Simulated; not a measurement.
C5H11O3, charge -1, singlet, at a GFN2-xTB geometry (a state made from the parent by changing its charge) (a gas-phase anion, which may not be bound at this level). Base run: MP2/3-21G run with an electronic-structure code.

Here is a job for the program.
Input:
```yaml
crystal:
  periodic: [false, false, false]
  atoms:
    - {symbol: C, position_ang: [-3.93813186, 0.42639056, -0.18092036]}
    - {symbol: O, position_ang: [-2.66673274, 0.37620914, 0.39975709]}
    - {symbol: C, position_ang: [-1.67106276, -0.04251117, -0.51103363]}
    - {symbol: C, position_ang: [-0.30625530, -0.04512537, 0.17319723]}
    - {symbol: O, position_ang: [0.62913748, -0.50248614, -0.75970812]}
    - {symbol: C, position_ang: [1.92040989, -0.78570668, -0.19492530]}
    - {symbol: C, position_ang: [2.73596814, 0.41856462, 0.40718386]}
    - {symbol: O, position_ang: [3.94841891, 0.08901534, 0.74170506]}
    - {symbol: H, position_ang: [-4.25123502, -0.56067449, -0.54990048]}
    - {symbol: H, position_ang: [-3.96872453, 1.13338012, -1.02186076]}
    - {symbol: H, position_ang: [-4.62798104, 0.75731419, 0.59446895]}
    - {symbol: H, position_ang: [-1.89534388, -1.05535982, -0.88046116]}
    - {symbol: H, position_ang: [-1.63840267, 0.63301139, -1.37882993]}
    - {symbol: H, position_ang: [-0.33803835, -0.70667956, 1.05412469]}
    - {symbol: H, position_ang: [-0.07216048, 0.96936563, 0.52334192]}
    - {symbol: H, position_ang: [2.49653426, -1.20090522, -1.02455141]}
    - {symbol: H, position_ang: [1.81384710, -1.56113191, 0.57912330]}
    - {symbol: H, position_ang: [2.65500603, 1.24483778, -0.38776092]}
    - {symbol: H, position_ang: [2.09434067, 0.81526367, 1.27726250]}
basis:
  gaussian:
    orbitals: 3-21G.json
total_charge: -1
magnetization: {spin_polarized: false}
correlation: {method: mp2}
```
The basis file holds 3-21G in the JSON format of the Basis Set Exchange.

The base run was repeated with changes; each row names its change, and settings that it needs were set with it.

```
change                 basis functions      E (Eh)  MP2 correlation (Eh)  core-seconds (rough)
---------------------  ---------------  ----------  --------------------  --------------------
base                                94  -418.67062              -0.80015                     2
basis = STO-3G                      51  -415.05480              -0.35434                     1
basis = 6-31G                       94  -420.85453              -0.81622                     3
basis = pcseg-0                     94  -419.78620              -0.81835                     2
basis = def2-SV(P)                 ___         ___                   ___                     5
basis = 6-31G*                     142  -421.41417              -1.18858                     5
basis = cc-pVDZ                    167  -421.52456              -1.26700                     8
basis = 6-311G**                   ___         ___                   ___                    10
basis = 6-311++G**                 253  -421.73464              -1.36750                    20
basis = def2-SVPD                  257  -421.29712              -1.33787                    20
basis = 6-311+G(2d,p)              282  -421.82472              -1.44745                    20
basis = aug-cc-pVDZ                ___         ___                   ___                    30
basis = def2-TZVP                  ___         ___                   ___                    20
```

**Question.** Some entries are withheld; supply them.

**Answer.** 
- basis = def2-SV(P), basis functions: 134
- basis = def2-SV(P), E (Eh): -421.06079
- basis = def2-SV(P), MP2 correlation (Eh): -1.17749
- basis = 6-311G**, basis functions: 210
- basis = 6-311G**, E (Eh): -421.69143
- basis = 6-311G**, MP2 correlation (Eh): -1.34819
- basis = aug-cc-pVDZ, basis functions: 283
- basis = aug-cc-pVDZ, E (Eh): -421.65961
- basis = aug-cc-pVDZ, MP2 correlation (Eh): -1.35173
- basis = def2-TZVP, basis functions: 314
- basis = def2-TZVP, E (Eh): -421.96900
- basis = def2-TZVP, MP2 correlation (Eh): -1.55637

Totals compare only among sets that treat the same electrons; sets with core potentials leave the core out.

A gas-phase anion may not be bound at this level; its values then depend on the basis.
